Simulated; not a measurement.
Cartesian coordinates (Å):
```xyz
8

O      0.2733    -1.0029     0.9390
Si     1.1540     0.3790     0.7784
Si    -0.3683     1.6213    -0.3049
Si    -0.8932    -0.7145    -0.2984
H      2.3581     0.3259     1.6546
H      0.2972     2.0751    -1.5657
H     -0.6012    -1.5998    -1.4491
H     -2.2199    -1.0840     0.2462
```
Charge 0, spin multiplicity 1.

Level of theory: frozen-core CCSD(T)/cc-pVTZ // B3LYP-D3(BJ)/def2-TZVP run with an electronic-structure code.

```json
{
 "HF energy": "-944.04781 Ha",
 "MP2 correlation energy": "-0.58750 Ha"
}
```

Q: Estimate the CCSD correlation energy, the (T) correction, the total energy and the T1 diagnostic.

A: 
```json
{
 "CCSD correlation energy": "-0.62624 Ha",
 "(T) correction": "-0.03073 Ha",
 "CCSD(T) total energy": "-944.70477 Ha",
 "T1 diagnostic": "0.021"
}
```
